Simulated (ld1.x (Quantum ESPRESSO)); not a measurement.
# Logarithmic derivatives: neptunium (Np), TM semilocal

neptunium (Np), norm-conserving Troullier–Martins (semilocal form), made with ld1.x (Quantum ESPRESSO) 7.5 (PBE, scalar-relativistic). Core [Rn], reference 5f4 6d1 7s1 7p0 (charge +1). Waves: 7s (bound): rc 2.70 bohr; 7p (bound, empty): rc 4.00 bohr; 6d (bound): rc 4.05 bohr; 5f (bound): rc 1.85 bohr. Local part: the f channel. Core correction: none.

The phase is arctan(r·u′/u) with u = r·R(r), unwrapped; energies in Ry, scanned from -3 to 5 Ry. A pole is an energy at which the radial function vanishes at the test radius. The pseudo phase is shifted by a multiple of π to meet the all-electron one at the reference energy, and phase errors are pseudo minus all-electron; the curves can meet again beyond the range given. Levels narrower than the energy grid can be missing from the lists of poles.

```json
{"channel": "s", "radius (bohr)": "4.42", "reference energy (Ry)": "-0.69", "poles, all-electron": "-0.25, 2.84", "poles, pseudo": "-0.27, 0.91, 3.63", "unbroken range about the reference energy with phases within 0.05 rad": "below 0.1", "phase error 1 Ry above the reference energy (rad)": "-0.135"}
{"channel": "p", "radius (bohr)": "4.42", "reference energy (Ry)": "-0.40", "poles, all-electron": "-2.20, 0.55, 3.97", "poles, pseudo": "0.44, 2.52", "unbroken range about the reference energy with phases within 0.05 rad": "-2.2 to 0.7", "phase error 1 Ry above the reference energy (rad)": "-0.040"}
{"channel": "d", "radius (bohr)": "4.42", "reference energy (Ry)": "-0.58", "poles, all-electron": "-0.42, 1.89", "poles, pseudo": "-0.42, 1.86", "unbroken range about the reference energy with phases within 0.05 rad": "below 2.9", "phase error 1 Ry above the reference energy (rad)": "+0.023"}
{"channel": "f", "radius (bohr)": "4.42", "reference energy (Ry)": "-0.77", "poles, all-electron": "-0.75, 1.20, 4.00", "poles, pseudo": "-0.75, 1.22, 4.16", "unbroken range about the reference energy with phases within 0.05 rad": "below 2.1", "phase error 1 Ry above the reference energy (rad)": "+0.020"}
```

Phases in the s channel:

```
E (Ry)  all-electron  pseudo
 -3.00         1.417   1.417
 -2.76         1.408   1.407
 -2.52         1.396   1.395
 -2.28         1.381   1.380
 -2.04         1.361   1.361
 -1.80         1.334   1.333
 -1.56         1.292   1.290
 -1.32         1.216   1.213
 -1.08         1.025   1.020
 -0.84         0.053   0.046
 -0.60        -1.263  -1.264
 -0.36        -1.516  -1.522
 -0.12        -1.619  -1.636
  0.12        -1.692  -1.739
  0.36        -1.767  -1.969
  0.60        -1.876  -4.165
  0.84        -2.109  -4.670
  1.08        -2.911  -4.795
  1.32        -4.065  -4.903
  1.56        -4.407  -5.087
  1.80        -4.535  -5.735
  2.04        -4.603  -7.166
  2.28        -4.646  -7.553
  2.52        -4.678  -7.680
  2.76        -4.704  -7.745
  3.00        -4.727  -7.786
  3.24        -4.749  -7.816
  3.48        -4.772  -7.840
  3.72        -4.798  -7.862
  3.96        -4.831  -7.884
  4.20        -4.879  -7.906
  4.44        -4.960  -7.934
  4.68        -5.146  -7.971
  4.92        -5.874  -8.031
```

The run behind this took 5.3 s (wall time) on one thread (processor not recorded).
